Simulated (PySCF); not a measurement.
Fill in the blanks.

SiH(OEt)3, C₆H₁₆O₃Si.
Bonds: Si1–O3, Si1–O11, Si1–O19, O3–C4, C4–C5, O11–C12, C12–C13, O19–C20, C20–C21. Hydrogens: H2 on Si1; H6, H7 on C4; H8, H9, H10 on C5; H14, H15 on C12; H16, H17, H18 on C13; H22, H23 on C20; H24, H25, H26 on C21.

| property | level | value |
| --- | --- | --- |
| rotational constants A, B, C | PBE0-D3(BJ)/def2-SVP | 0.869, 0.836, 0.457 GHz |
| dipole moment | CAM-B3LYP/def2-SVPD | ? |
| HOMO energy | CAM-B3LYP/def2-SVPD | ? |
| LUMO energy | CAM-B3LYP/def2-SVPD | 1.36 eV |
| lowest singlet excitation | TDDFT CAM-B3LYP/def2-SVPD | ? |
| strongest line among the 10 lowest singlet transitions | TDDFT CAM-B3LYP/def2-SVPD | ? |
| lowest triplet excitation (Tamm–Dancoff) | TDA CAM-B3LYP/def2-SVPD | ? |
| static isotropic polarisability | CAM-B3LYP/def2-SVPD | 110.9 au |
| electronic spatial extent ⟨r²⟩ about the centre of nuclear charge | CAM-B3LYP/def2-SVPD | ? |
| 13C chemical shifts (computed TMS as zero) by class | GIAO B3LYP/pcSseg-1 | ? |
| 1H chemical shifts (computed TMS as zero) by class | GIAO B3LYP/pcSseg-1 | 4.52 (H2), 3.80 (H6/H7/H14/H15/H22/H23), 1.25 (H8/H9/H10/H16/H17/H18/H24/H25/H26) ppm |
| isotropic shieldings of nuclei other than C and H, by class | GIAO B3LYP/pcSseg-1 | 262 (O3/O11/O19), 404 (Si1) ppm |
| core binding energies | ΔSCF SCAN, pcX-2 on the ionised atom, pcseg-1 elsewhere, spin-free X2C, 2p3/2 from a spin–orbit splitting computed afterwards within the 2p shell | Si2p3/2 107.6 (Si1), C1s 290.6 (C5/C13/C21), C1s 292.2 (C4/C12/C20), O1s 537.7 (O3/O11/O19), Si1s 1847.8 (Si1) eV |

The electronic properties come from PySCF, for the isolated species, density fitting. The structure is a single PBE0-D3(BJ)/def2-SVP conformer in the gas phase; no vibrational or solvent corrections. NMR classes are plain means over equivalent atoms (diastereotopic ones count apart unless rotation or inversion swaps them), as if these changed places fast; in this geometry the members of some classes differ.

(1) What is the HOMO energy?

(2) Give the electronic spatial extent ⟨r²⟩ about the centre of nuclear charge.

(3) Give the dipole moment.

(4) The 13C chemical shifts (computed TMS as zero) by class?

(5) The lowest singlet excitation?

(6) What is the strongest line among the 10 lowest singlet transitions?

(7) Give the lowest triplet excitation (Tamm–Dancoff).

Results:

(1) -9.54 eV.

(2) 2599 bohr².

(3) 0.75 D.

(4) 60.5 (C4/C12/C20), 20.3 (C5/C13/C21) ppm.

(5) 7.98 eV (155 nm, f = 0.012).

(6) S9 at 8.71 eV (142 nm, f = 0.057).

(7) 7.75 eV.

The largest Löwdin shares of the HOMO are 0.32 on O11, 0.12 on O19, 0.11 on Si1 and 0.10 on H2. No computed singlet falls in the visible range (750 to 380 nm, 1.65 to 3.26 eV); S1 lies 4.72 eV above its blue end. The polarisability is 16.43 Å³ as a volume (1 au = 0.148185 Å³), or 1.23 au for each of the 90 electrons. The principal polarisabilities are 97.2, 117.3 and 118.2 au; their mean is the isotropic value. The 10 singlets span 7.98 to 8.85 eV, and their oscillator strengths add up to 0.25.

Time and hardware: 4 timed runs behind this (inputs of 26 atoms) needed 19 to 67 s of wall time each, on 2 threads of AMD EPYC 9R45. Among them: B3LYP/pcSseg-1 NMR shielding, 19 s; TDDFT CAM-B3LYP/def2-SVPD, 65 s; PBE0-D3(BJ)/def2-SVP geometry optimisation, 67 s. This isn't a like-for-like benchmark. The hosts were shared with other jobs, which can slow a run.
